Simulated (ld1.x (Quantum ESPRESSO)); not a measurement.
# Building the RRKJ potential for F (Z = 9) (Wu–Cohen, non-relativistic).

ld1.x (Quantum ESPRESSO) 7.5 was run on this input:

```
&input
   title='F', zed=9., rel=0, dft='WC', iswitch=3,
   config='[He] 2s2 2p4.5 3d-2',
   nld=3, rlderiv=2.05, eminld=-5.0, emaxld=5.0, deld=0.02
 /
 &inputp
   pseudotype=2, tm=.false., lloc=-2, rcloc=0.55,
   nlcc=.true., new_core_ps=.true., rcore=0.55,
   file_pseudopw='F.UPF', file_wfcaegen='ae.wfc', file_wfcncgen='nc.wfc', file_beta='beta', file_chi='chi'
 /
3
2S  1  0   2.00   0.00  0.55  0.55  0.0
2P  2  1   4.50   0.00  1.75  1.75  0.0
3D  3  2  -2.00   0.45  1.90  1.90  0.0
 &test
   configts(1)='2s2 2p4.5'
 /
```

Command:

```bash
ld1.x < F.in > F.out
```

Output (shortened: banner, matrices, multipoles, cross overlaps and the repeated all-electron block are left out):

```
Program LD1 v.7.5
     --------------------------- All-electron run ----------------------------

     F

     atomic number is  9.00
     dft =WC   lsd =0 sic =0 latt =0  beta=0.20 tr2=1.0E-14
     Exchange-correlation= WC
                           (   1   4  11   4   0   0   0)
     mesh =1105 r(mesh) =  99.76081 a.u. xmin = -7.00 dx = 0.01250
     1 Ry =  13.60569312 eV

     n l     nl                  e(Ry)          e(Ha)          e(eV)
     1 0     1S 1( 2.00)       -49.3430       -24.6715      -671.3462
     2 0     2S 1( 2.00)        -2.7910        -1.3955       -37.9738
     2 1     2P 1( 4.50)        -1.4132        -0.7066       -19.2269

     final scf error:  5.5E-15 reached in  26 iterations

     Etot =    -198.463468 Ry,     -99.231734 Ha,   -2700.233037 eV

     Ekin =     197.979545 Ry,      98.989773 Ha,    2693.648934 eV
     Encl =    -470.460661 Ry,    -235.230331 Ha,   -6400.943386 eV
     Eh   =      93.659195 Ry,      46.829598 Ha,    1274.298272 eV
     Exc  =     -19.641547 Ry,      -9.820773 Ha,    -267.236857 eV

     normalization and overlap integrals

     s(1S/1S) =  1.000000  <r> =   0.1768  <r2> =    0.0422  r(max) =   0.1154
     s(2S/2S) =  1.000000  <r> =   0.9859  <r2> =    1.1779  r(max) =   0.7617
     s(2P/2P) =  1.000000  <r> =   1.0360  <r2> =    1.4039  r(max) =   0.6892

     ------------------------ End of All-electron run ------------------------

     --------------------- Generating NC pseudopotential ---------------------

      Generating local potential from pseudized AE potential:
      Matching radius rcloc =   0.5500
      Enforcing V''(0)=0 (lloc=-2)

      Local pseudo, rcloc= 0.550 Estimated cut-off energy=    96.43 Ry

      Computing core charge for nlcc:

       r > 0.55 : true rho core
      Core charge pseudized with two Bessel functions
      Integrated core pseudo-charge :   0.33

      Wfc   2S  rcut= 0.550  Estimated cut-off energy=      395.90 Ry
      This function has    0 nodes for 0 < r <    0.550

      Wfc   2P  rcut= 1.738  Estimated cut-off energy=       59.62 Ry
      This function has    0 nodes for 0 < r <    1.738

      Wfc   3D  rcut= 1.921  Estimated cut-off energy=       60.43 Ry
      This function has    0 nodes for 0 < r <    1.921

     ------------------- End of pseudopotential generation -------------------

     Computing logarithmic derivative in   2.05761
     Computing logarithmic derivative in   2.05761
     Computing the partial wave expansion
     R is outside the sphere for l=    0 j= 0.00
     R is outside the sphere for l=    1 j= 0.00
     R is outside the sphere for l=    2 j= 0.00

     ---------------------- Testing the pseudopotential ----------------------

     F

     atomic number is  9.00   valence charge is  7.00
     dft =WC   lsd =0 sic =0 latt =0  beta=0.20 tr2=1.0E-14
     mesh =1105 r(mesh) =  99.76081 xmin = -7.00 dx = 0.01250

     n l     nl             e AE (Ry)        e PS (Ry)    De AE-PS (Ry)
     1 0     2S   1( 2.00)       -2.79103       -2.79103        0.00000
     2 1     2P   1( 4.50)       -1.41315       -1.41315        0.00000

     eps = 3.7E-18  iter =  1

     Etot =    -198.463468 Ry,     -99.231734 Ha,   -2700.233037 eV
     Etotps =   -46.529408 Ry,     -23.264704 Ha,    -633.064848 eV

     Ekin =      27.885445 Ry,      13.942722 Ha,     379.400803 eV
     Encl =    -101.703723 Ry,     -50.851861 Ha,   -1383.749638 eV
     Ehrt =      36.417762 Ry,      18.208881 Ha,     495.488896 eV
     Ecxc =      -8.889787 Ry,      -4.444894 Ha,    -120.951720 eV
     (Ecc =      -0.571443 Ry,      -0.285721 Ha,      -7.774875 eV)
     Epseu=      -0.239105 Ry,      -0.119552 Ha,      -3.253188 eV

     ---------------------- End of pseudopotential test ----------------------
```

Generation and configuration tests took about 0.61 s on one core of a shared server CPU.

Transferability test of the new file with ld1.x, input:

```
&input
   title='F', zed=9., rel=0, dft='WC', iswitch=2,
   config='[He] 2s2 2p4.5 3d-2'
 /
 &test
   file_pseudo='F.UPF', nconf=8,
   configts(1)='2s2 2p4.5',
   configts(2)='2s2 2p5',
   configts(3)='2s2 2p4',
   configts(4)='2s2 2p3',
   configts(5)='2s2 2p1',
   configts(6)='2s1 2p6',
   configts(7)='2s2 2p5.3',
   configts(8)='2s1 2p5'
 /
```

```bash
ld1.x < F.test.in > F.test.out
```

Pseudopotential blocks of its output, shortened (energy terms left out; the distinct warnings before each block abridged to one line each):

```
     ---------------------- Testing the pseudopotential ----------------------

     n l     nl             e AE (Ry)        e PS (Ry)    De AE-PS (Ry)
     1 0     2S   1( 2.00)       -2.79103       -2.79103       -0.00000
     2 1     2P   1( 4.50)       -1.41315       -1.41315       -0.00000

     eps = 5.9E-15  iter = 10

     Etot =    -198.463468 Ry,     -99.231734 Ha,   -2700.233037 eV
     Etotps =   -46.529407 Ry,     -23.264704 Ha,    -633.064836 eV

     ---------------------- End of pseudopotential test ----------------------

          ---------------------- Testing the pseudopotential ----------------------

     n l     nl             e AE (Ry)        e PS (Ry)    De AE-PS (Ry)
     1 0     2S   1( 2.00)       -2.18025       -2.17556       -0.00468
     2 1     2P   1( 5.00)       -0.81567       -0.81866        0.00299

     eps = 6.7E-15  iter = 11

     Etot =    -199.017583 Ry,     -99.508791 Ha,   -2707.772158 eV
     Etotps =   -47.084530 Ry,     -23.542265 Ha,    -640.617660 eV
     dEtot_ae =      -0.554115 Ry
     dEtot_ps =      -0.555122 Ry,   Delta E=       0.001007 Ry

     ---------------------- End of pseudopotential test ----------------------

          ---------------------- Testing the pseudopotential ----------------------

     n l     nl             e AE (Ry)        e PS (Ry)    De AE-PS (Ry)
     1 0     2S   1( 2.00)       -3.46561       -3.46705        0.00144
     2 1     2P   1( 4.00)       -2.08058       -2.06956       -0.01101  !

     eps = 3.1E-15  iter =  9

     Etot =    -197.592788 Ry,     -98.796394 Ha,   -2688.386835 eV
     Etotps =   -45.661074 Ry,     -22.830537 Ha,    -621.250555 eV
     dEtot_ae =       0.870680 Ry
     dEtot_ps =       0.868334 Ry,   Delta E=       0.002346 Ry

     ---------------------- End of pseudopotential test ----------------------

          ---------------------- Testing the pseudopotential ----------------------

     n l     nl             e AE (Ry)        e PS (Ry)    De AE-PS (Ry)
     1 0     2S   1( 2.00)       -4.97903       -4.96419       -0.01485  !
     2 1     2P   1( 3.00)       -3.60182       -3.53101       -0.07081  !

     eps = 9.8E-15  iter = 11

     Etot =    -194.771344 Ry,     -97.385672 Ha,   -2649.999131 eV
     Etotps =   -42.875617 Ry,     -21.437808 Ha,    -583.352486 eV
     dEtot_ae =       3.692124 Ry
     dEtot_ps =       3.653790 Ry,   Delta E=       0.038334 Ry

     ---------------------- End of pseudopotential test ----------------------

          Warning: n=2, l=1 expected 0 nodes, found 1
     ---------------------- Testing the pseudopotential ----------------------

     n l     nl             e AE (Ry)        e PS (Ry)    De AE-PS (Ry)
     1 0     2S   1( 2.00)       -8.55629       -8.37619       -0.18010  !
     2 1     2P   1( 1.00)       -7.29434       -6.87396       -0.42038  !

     eps = 9.1E-15  iter =  8

     Etot =    -184.009103 Ry,     -92.004552 Ha,   -2503.571392 eV
     Etotps =   -32.545366 Ry,     -16.272683 Ha,    -442.802261 eV
     dEtot_ae =      14.454364 Ry
     dEtot_ps =      13.984041 Ry,   Delta E=       0.470323 Ry

     ---------------------- End of pseudopotential test ----------------------

          ---------------------- Testing the pseudopotential ----------------------

     n l     nl             e AE (Ry)        e PS (Ry)    De AE-PS (Ry)
     1 0     2S   1( 1.00)       -2.21512       -2.22339        0.00827  !
     2 1     2P   1( 6.00)       -0.84664       -0.86040        0.01377  !

     eps = 9.2E-15  iter = 12

     Etot =    -197.651047 Ry,     -98.825523 Ha,   -2689.179485 eV
     Etotps =   -45.724552 Ry,     -22.862276 Ha,    -622.114227 eV
     dEtot_ae =       0.812421 Ry
     dEtot_ps =       0.804855 Ry,   Delta E=       0.007566 Ry

     ---------------------- End of pseudopotential test ----------------------

          ---------------------- Testing the pseudopotential ----------------------

     n l     nl             e AE (Ry)        e PS (Ry)    De AE-PS (Ry)
     1 0     2S   1( 2.00)       -1.84943       -1.84141       -0.00802  !
     2 1     2P   1( 5.30)       -0.49510       -0.49751        0.00241

     eps = 3.0E-16  iter = 12

     Etot =    -199.213431 Ry,     -99.606716 Ha,   -2710.436812 eV
     Etotps =   -47.281217 Ry,     -23.640608 Ha,    -643.293727 eV
     dEtot_ae =      -0.749964 Ry
     dEtot_ps =      -0.751810 Ry,   Delta E=       0.001846 Ry

     ---------------------- End of pseudopotential test ----------------------

          ---------------------- Testing the pseudopotential ----------------------

     n l     nl             e AE (Ry)        e PS (Ry)    De AE-PS (Ry)
     1 0     2S   1( 1.00)       -3.47753       -3.50857        0.03104  !
     2 1     2P   1( 5.00)       -2.08866       -2.10680        0.01814  !

     eps = 4.4E-15  iter =  9

     Etot =    -196.205836 Ry,     -98.102918 Ha,   -2669.516391 eV
     Etotps =   -44.261438 Ry,     -22.130719 Ha,    -602.207544 eV
     dEtot_ae =       2.257632 Ry
     dEtot_ps =       2.267969 Ry,   Delta E=      -0.010337 Ry

     ---------------------- End of pseudopotential test ----------------------
```
